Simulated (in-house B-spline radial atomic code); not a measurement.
Settings and results of a run for the gold ion Au¹⁹⁺. Computed with an all-electron radial atomic-structure program (B-spline basis): Dirac-Kohn-Sham PBE0, spherical fractional occupations, Fermi nucleus of rms radius 5.4371 fm.

Command:
```bash
python run_scf.py task.json out
```
Settings (nuclear radius in fm, mass in u):
```
Z                79
configuration    [Kr] 4d10 4f12 5s2
hamiltonian      dirac
method           pbe0
spin_polarised   False
nucleus          fermi
rms_radius       5.4371
atomic_mass      196.96657
speed_of_light   137.035999084
```

Output (hartree, bohr):
```
 radial grid: 62 intervals, B-splines of order 8, outer radius 7.3604 bohr

 iter        energy (Eh)    residual
    1      -18765.319340    3.95e+00
    2      -18856.532795    2.35e+00
    3      -18901.662046    5.98e-01
    4      -18904.770718    1.30e-01
    5      -18904.863825    7.63e-02
    6      -18904.917036    7.54e-03
    7      -18904.917398    2.15e-04
    8      -18904.917399    3.57e-06
    9      -18904.917399    1.72e-07

 total energy                    -18904.91740
 kinetic                           21719.4237
 electron-nucleus                 -46560.8604
 Hartree                            6282.9215
 exact exchange                      -84.6987
 exchange-correlation               -261.7035

 first-order corrections (not in the total)
   Gaunt                            24.1698
   retardation                      -2.5594
   frequency dependence             -0.4596
   self-energy                      18.0958
   Uehling                          -3.6680
   Wichmann-Kroll                    0.1602
   recoil                            0.0320

 orbital      occ     eigenvalue          <r>       <r^2>       <1/r>     <1/r^3>       <r^4>       r_max    small
 1s1/2      2.000     -2985.9178    0.0168697 0.000393386     95.6822           - 4.25193e-07     0.01042  9.00e-02
 2s1/2      2.000      -542.2495    0.0704487  0.00593649     23.5261           - 6.18732e-05     0.06038  2.06e-02
 2p1/2      2.000      -520.5839    0.0579935  0.00420333     23.4787           - 3.68099e-05     0.04447  2.07e-02
 2p3/2      4.000      -453.0794    0.0665313  0.00538985     19.1358     20505.7  5.7003e-05     0.05184  1.84e-02
 3s1/2      2.000      -141.7285     0.183074   0.0384735     8.64602           -     0.00224      0.1698  6.90e-03
 3p1/2      2.000      -131.9754     0.173408   0.0350969     8.55651           -  0.00195489      0.1585  6.85e-03
 3p3/2      4.000      -117.0031     0.188997   0.0414722       7.427     4800.54  0.00269597      0.1734  6.18e-03
 3d3/2      4.000      -100.8463     0.164638   0.0318179     7.31991     834.064   0.0017888      0.1351  6.06e-03
 3d5/2      6.000       -97.6337     0.169394    0.033553     7.06215     692.147  0.00197003      0.1392  5.88e-03
 4s1/2      2.000       -44.0543     0.403169    0.183407     3.68843           -   0.0482434      0.3816  2.38e-03
 4p1/2      2.000       -39.8547     0.404981    0.186475     3.58193           -   0.0510421      0.3797  2.29e-03
 4p3/2      4.000       -36.1564     0.436512    0.216196      3.2017     1183.98   0.0682589      0.4094  2.05e-03
 4d3/2      4.000       -29.2717     0.440546    0.223424     3.01658     188.347   0.0771246      0.4011  1.86e-03
 4d5/2      6.000       -28.5656     0.450491    0.233347     2.92916     153.388   0.0839006      0.4101  1.80e-03
 4f5/2      5.143       -19.6448     0.455353    0.243641     2.62913      34.158    0.105997      0.3631  1.49e-03
 4f7/2      6.857       -19.4848     0.460252    0.248688     2.59754     32.6039    0.110122      0.3672  1.46e-03
 5s1/2      2.000       -18.6269     0.819199    0.746418     1.70953           -    0.759715      0.7934  8.08e-04

 Slater integrals (Eh)
   F0(4f5/2,4f5/2)               1.993678
   F2(4f5/2,4f5/2)               1.016053
   F4(4f5/2,4f5/2)               0.653080
   F0(4f5/2,4f7/2)               1.982898
   F2(4f5/2,4f7/2)               1.011318
   F4(4f5/2,4f7/2)               0.650190
   G2(4f5/2,4f7/2)               1.005714
   G4(4f5/2,4f7/2)               0.646753
   G6(4f5/2,4f7/2)               0.470080
   F0(4f5/2,5s1/2)               1.306904
   G3(4f5/2,5s1/2)               0.165933
   F0(4f7/2,4f7/2)               1.972328
   F2(4f7/2,4f7/2)               1.006836
   F4(4f7/2,4f7/2)               0.647498
   F6(4f7/2,4f7/2)               0.470627
   F0(4f7/2,5s1/2)               1.304146
   G3(4f7/2,5s1/2)               0.169105
   F0(5s1/2,5s1/2)               1.093938
```

Run time, properties included: 1.8 s on 1 thread of Arm Neoverse V1, with other jobs on the host.

For the Dirac Hamiltonian the kinetic term is c α·p + (β - 1)c².

Caution: exact exchange at fractional occupations of open shells leaves self-interaction of up to several eV.
